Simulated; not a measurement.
A set of 12 reactions (substitution), with CCSD(T)/CBS values in kJ/mol:

```csv
reaction,ΔE
`CN[SiH](N)F` + `C[O][Sn]([CH3])([F])[SH]` → `C[O][Sn]([CH3])([F])[S]C` + `N[SiH](N)F`,-24.8
`COCF` + `[OH][GeH2][SH]` → `C[O][GeH2][SH]` + `OCF`,11.6
`C=[C](F)[InH][CH3]` + H₂Se → `C=C(F)[SeH]` + `[CH3][InH2]`,40.4
`[CH3][Al]([SiH3])[Br]` + `[NH2][GeH2][Cl]` → `C[NH][GeH2][Cl]` + `[SiH3][AlH][Br]`,87.8
`CCCCCCCCC` + `C#C[SeH]` → `C#C[Se]C` + `CCCCCCCC`,-17.4
`C[CH]([AlH2])B(O)Cl` + `O=CO` → `C[CH]([AlH2])OC=O` + `OBCl`,112.0
`F[CH2][AlH][F]` + `CN[SiH3]` → `CN([SiH3])CF` + `[F][AlH2]`,-5.3
`OCC[AsH2]` + `N[SiH3]` → `OCCN[SiH3]` + `[AsH3]`,36.4
`C[NH][Ga]([F])[F]` + `O[SiH](F)[NH][GeH3]` → `C[N]([GeH3])[SiH](O)F` + `[NH2][Ga]([F])[F]`,-2.2
`[CH3][AlH][I]` + `[SH][Cd][Cl]` → `C[S][Cd][Cl]` + `[AlH2][I]`,74.6
`C#C/C=C/C` + `O[SiH2][GeH3]` → `CO[SiH2][GeH3]` + `C#CC=C`,67.3
`OCSC[SiH3]` + `[OH][SnH3]` → `OC[O][SnH3]` + `[SiH3]CS`,27.6
```

Isolated molecules relaxed with PBE0-D4/def2-TZVP; ΔE leaves out vibrations. CCSD(T)/CBS adds triple-zeta CCSD(T) − MP2 to the extrapolated MP2 energy (def2 sets, frozen cores). This one scheme is used for every species. Functionals use def2-TZVPP. B3LYP here is the variant with VWN-RPA as its local correlation; programs differ in this. def2 core potentials past Kr. For As, Br, Cd, Ga, Ge, I, In, Se, Sn outer-core shells are correlated without core-valence functions, which leaves a few kJ/mol of doubt a bond. Scalar relativity is left out up to krypton. One conformer a species, not always the lowest. Close contacts that the SMILES don't draw, and that count in the energies: Cl···Al 2.56 Å in `C[CH]([AlH2])B(O)Cl`; O···Al 2.06 Å in `C[CH]([AlH2])OC=O`.

(1) Give the mean, mean absolute and largest difference (level minus CCSD(T)/CBS, kJ/mol) for: PBE-D4, r2SCAN-D4, PBE0-D4, B3LYP-D4, ωB97M-V, PBE, r2SCAN, B3LYP, SCS-MP2/def2-TZVPP, CCSD/def2-TZVPP, MP2/def2-QZVPP, SCS-MP2/def2-QZVPP, HF/CBS(def2), CCSD/CBS(def2). (Estimate.)

The largest T1 diagnostic in the set is 0.016, for `O=CO` (customary mark 0.02).

CCSD(T)/CBS is a level of theory with its own doubt, and the functionals carry their triple-zeta basis error, so these figures describe this set and don't rank the functionals.

## Answers

(1) Computed: 
| level | mean | mean absolute | largest |
| --- | --- | --- | --- |
| PBE-D4 | -0.9 | 3.6 | -12.3 |
| r2SCAN-D4 | -0.3 | 2.9 | -10.8 |
| PBE0-D4 | 0.0 | 3.3 | 12.9 |
| B3LYP-D4 | -2.9 | 3.9 | -7.8 |
| ωB97M-V | -0.1 | 2.4 | -6.3 |
| PBE | -0.4 | 4.2 | -12.0 |
| r2SCAN | -0.2 | 3.4 | -11.0 |
| B3LYP | -2.1 | 5.8 | -11.6 |
| SCS-MP2/def2-TZVPP | -1.7 | 2.7 | -5.0 |
| CCSD/def2-TZVPP | -1.1 | 2.8 | -7.7 |
| MP2/def2-QZVPP | 1.4 | 3.5 | 8.2 |
| SCS-MP2/def2-QZVPP | -1.0 | 1.8 | -3.6 |
| HF/CBS(def2) | -5.0 | 8.8 | -22.0 |
| CCSD/CBS(def2) | 0.0 | 1.1 | -2.9 |

Wall-clock times of runs on species here (3 to 29 atoms): PBE-D4/def2-TZVPP single point (48 runs), 0.35 to 11 s each on 2 to 6 threads, plus one NVIDIA H100 GPU for 6 of the runs; r2SCAN-D4/def2-TZVPP single point (48 runs), 0.65 to 9.1 s each on 2 to 6 threads, plus one NVIDIA H100 GPU for 6 of the runs; PBE0-D4/def2-TZVP relaxation (48 runs), 1.4 s to 1.9 min each on 2 to 6 threads, plus one NVIDIA H100 GPU for 8 of the runs; PBE0-D4/def2-TZVP vibrational analysis (38 runs), 3 s to 4.2 min each on 2 to 4 threads, plus one NVIDIA H100 GPU for 2 of the runs. They ran on various AMD EPYC, Arm Neoverse and Intel Xeon processors (where recorded). Some hosts and some GPUs were shared with other jobs. The program was a development build.
